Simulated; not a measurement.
Molecular dynamics of C$_{2}$H$_{7}$FGe

Input:

```yaml
crystal:
  periodic: [false, false, false]
  atoms:
    - { symbol: Ge, position_ang: [0.043169, -0.073329, 0.030797] }
    - { symbol: F, position_ang: [0.257612, -0.397135, 1.760005] }
    - { symbol: C, position_ang: [1.838764, 0.076666, -0.728039] }
    - { symbol: H, position_ang: [2.386492, -0.876336, -0.591671] }
    - { symbol: H, position_ang: [1.77882, 0.299963, -1.812177] }
    - { symbol: H, position_ang: [2.404658, 0.887425, -0.229999] }
    - { symbol: H, position_ang: [-0.751848, 1.262824, -0.040849] }
    - { symbol: C, position_ang: [-0.968707, -1.58299, -0.689776] }
    - { symbol: H, position_ang: [-1.931032, -1.696563, -0.153411] }
    - { symbol: H, position_ang: [-1.178955, -1.423406, -1.766834] }
    - { symbol: H, position_ang: [-0.384273, -2.517419, -0.576247] }
basis:
  gaussian: { orbitals: def2-SVP }
hamiltonian:
  xc: pbe
  dispersion: d4
md:
  timestep: 0.5
  n_steps: 166
  ensemble: nve
  temperature: 200.0
  initial_velocities: maxwell_boltzmann
  seed: 599231
```

Launched with:

```bash
$ dft run input.yaml --threads 4 --pin off --max-ram 5120MiB --backend cpu --events-out ev --progress --plain --runs-dir out
```

It starts from a relaxed structure.

Output, in part (one step line in 6, the closing report, with atoms numbered from 0):

```
md step     0: t =     0.00 fs  T =   200.0 K  F+E_penalty+E_count = -61399.59160761 eV  E_kin = 0.232668 eV  conserved = -61399.35893962 eV  (26 SCF iters)
md step     6: t =     3.00 fs  T =   119.0 K  F+E_penalty+E_count = -61399.49644380 eV  E_kin = 0.138495 eV  conserved = -61399.35794882 eV  (27 SCF iters)
md step    12: t =     6.00 fs  T =    92.9 K  F+E_penalty+E_count = -61399.46658104 eV  E_kin = 0.108076 eV  conserved = -61399.35850523 eV  (28 SCF iters)
md step    18: t =     9.00 fs  T =    63.5 K  F+E_penalty+E_count = -61399.43205438 eV  E_kin = 0.073905 eV  conserved = -61399.35814939 eV  (29 SCF iters)
md step    24: t =    12.00 fs  T =    58.5 K  F+E_penalty+E_count = -61399.42627178 eV  E_kin = 0.068069 eV  conserved = -61399.35820303 eV  (28 SCF iters)
md step    30: t =    15.00 fs  T =    91.9 K  F+E_penalty+E_count = -61399.46518265 eV  E_kin = 0.106871 eV  conserved = -61399.35831205 eV  (28 SCF iters)
md step    36: t =    18.00 fs  T =   120.4 K  F+E_penalty+E_count = -61399.49833949 eV  E_kin = 0.140050 eV  conserved = -61399.35828939 eV  (28 SCF iters)
md step    42: t =    21.00 fs  T =   139.1 K  F+E_penalty+E_count = -61399.52033358 eV  E_kin = 0.161839 eV  conserved = -61399.35849452 eV  (28 SCF iters)
md step    48: t =    24.00 fs  T =   138.5 K  F+E_penalty+E_count = -61399.51924450 eV  E_kin = 0.161068 eV  conserved = -61399.35817643 eV  (30 SCF iters)
md step    54: t =    27.00 fs  T =   120.7 K  F+E_penalty+E_count = -61399.49907924 eV  E_kin = 0.140416 eV  conserved = -61399.35866369 eV  (29 SCF iters)
md step    60: t =    30.00 fs  T =    36.8 K  F+E_penalty+E_count = -61399.40054125 eV  E_kin = 0.042792 eV  conserved = -61399.35774954 eV  (30 SCF iters)
md step    66: t =    33.00 fs  T =    73.5 K  F+E_penalty+E_count = -61399.44406121 eV  E_kin = 0.085476 eV  conserved = -61399.35858528 eV  (30 SCF iters)
md step    72: t =    36.00 fs  T =    66.8 K  F+E_penalty+E_count = -61399.43573912 eV  E_kin = 0.077688 eV  conserved = -61399.35805117 eV  (29 SCF iters)
md step    78: t =    39.00 fs  T =   113.0 K  F+E_penalty+E_count = -61399.48980705 eV  E_kin = 0.131415 eV  conserved = -61399.35839195 eV  (30 SCF iters)
md step    84: t =    42.00 fs  T =   142.0 K  F+E_penalty+E_count = -61399.52373010 eV  E_kin = 0.165214 eV  conserved = -61399.35851564 eV  (27 SCF iters)
md step    90: t =    45.00 fs  T =   105.8 K  F+E_penalty+E_count = -61399.48108973 eV  E_kin = 0.123034 eV  conserved = -61399.35805589 eV  (29 SCF iters)
md step    96: t =    48.00 fs  T =   109.0 K  F+E_penalty+E_count = -61399.48528543 eV  E_kin = 0.126763 eV  conserved = -61399.35852228 eV  (28 SCF iters)
md step   102: t =    51.00 fs  T =    66.1 K  F+E_penalty+E_count = -61399.43492035 eV  E_kin = 0.076890 eV  conserved = -61399.35803059 eV  (28 SCF iters)
md step   108: t =    54.00 fs  T =    66.9 K  F+E_penalty+E_count = -61399.43621533 eV  E_kin = 0.077814 eV  conserved = -61399.35840167 eV  (30 SCF iters)
md step   114: t =    57.00 fs  T =    90.4 K  F+E_penalty+E_count = -61399.46334426 eV  E_kin = 0.105192 eV  conserved = -61399.35815204 eV  (29 SCF iters)
md step   120: t =    60.00 fs  T =   127.3 K  F+E_penalty+E_count = -61399.50667781 eV  E_kin = 0.148134 eV  conserved = -61399.35854332 eV  (29 SCF iters)
md step   126: t =    63.00 fs  T =   114.5 K  F+E_penalty+E_count = -61399.49142252 eV  E_kin = 0.133253 eV  conserved = -61399.35816962 eV  (29 SCF iters)
md step   132: t =    66.00 fs  T =   113.2 K  F+E_penalty+E_count = -61399.49005096 eV  E_kin = 0.131677 eV  conserved = -61399.35837409 eV  (30 SCF iters)
md step   138: t =    69.00 fs  T =    79.2 K  F+E_penalty+E_count = -61399.45035817 eV  E_kin = 0.092114 eV  conserved = -61399.35824406 eV  (30 SCF iters)
md step   144: t =    72.00 fs  T =    76.6 K  F+E_penalty+E_count = -61399.44721192 eV  E_kin = 0.089110 eV  conserved = -61399.35810177 eV  (29 SCF iters)
md step   150: t =    75.00 fs  T =   113.6 K  F+E_penalty+E_count = -61399.49083745 eV  E_kin = 0.132157 eV  conserved = -61399.35868093 eV  (29 SCF iters)
md step   156: t =    78.00 fs  T =    86.5 K  F+E_penalty+E_count = -61399.45851923 eV  E_kin = 0.100642 eV  conserved = -61399.35787767 eV  (29 SCF iters)
md step   162: t =    81.00 fs  T =   144.0 K  F+E_penalty+E_count = -61399.52621631 eV  E_kin = 0.167553 eV  conserved = -61399.35866332 eV  (29 SCF iters)
md step   166: t =    83.00 fs  T =   129.3 K  F+E_penalty+E_count = -61399.50859668 eV  E_kin = 0.150400 eV  conserved = -61399.35819633 eV  (27 SCF iters)
Total energy: -61399.50863223 eV, -2256.3903241528 hartree
Atom 0 at     0.038309    -0.069205     0.030497 Å, force     0.156561    -0.106352     0.202967 eV/Å
Atom 1 at     0.272865    -0.407125     1.767945 Å, force    -0.175781     0.249267    -0.274955 eV/Å
Atom 2 at     1.835074     0.076071    -0.723909 Å, force    -0.229029    -0.462848    -1.079896 eV/Å
Atom 3 at     2.359903    -0.912858    -0.777930 Å, force    -0.177142     0.391468     0.233704 eV/Å
Atom 4 at     1.716358     0.425952    -1.789255 Å, force     0.083283    -0.091346     0.475135 eV/Å
Atom 5 at     2.435906     0.818996    -0.193477 Å, force     0.304597     0.215031     0.278058 eV/Å
Atom 6 at    -0.734919     1.295172    -0.175765 Å, force     0.121934    -0.326239     0.260996 eV/Å
Atom 7 at    -0.958480    -1.594954    -0.680363 Å, force     0.686723    -0.182833    -0.760185 eV/Å
Atom 8 at    -1.994923    -1.557380    -0.363116 Å, force    -0.771583     0.075256     0.207180 eV/Å
Atom 9 at    -0.931293    -1.509904    -1.808365 Å, force    -0.025269    -0.218822     0.651138 eV/Å
Atom 10 at    -0.542363    -2.582695    -0.352663 Å, force     0.025706     0.457416    -0.194143 eV/Å
Dipole moment:    -0.011717    -0.027835    -0.499019 e Å
```

All steps were run. The conserved energy stayed within 0.11 meV per atom of its start (net change 0.068 meV per atom), so the integration is sound. Over the second half the temperature averaged 0.51 of the 200 K drawn at the start: a run that starts near a minimum puts about half its kinetic energy into the potential. A run of 0.083 ps of so small a system gives no equilibrium averages.

The same pairs are bonded in the first frame and the last. Pairs count as bonded within 1.25 times the sum of covalent radii (0.12 Å more for H–H).

Last frame:

```xyz
11
Properties=species:S:1:pos:R:3
Ge 0.038 -0.069 0.030
F 0.273 -0.407 1.768
C 1.835 0.076 -0.724
H 2.360 -0.913 -0.778
H 1.716 0.426 -1.789
H 2.436 0.819 -0.194
H -0.735 1.295 -0.176
C -0.959 -1.595 -0.680
H -1.995 -1.557 -0.363
H -0.931 -1.510 -1.808
H -0.542 -2.583 -0.353
```

Time of the run: 2.2 min on 4 threads of Arm Neoverse V2, with other jobs on the host, peak memory 0.16 GiB.
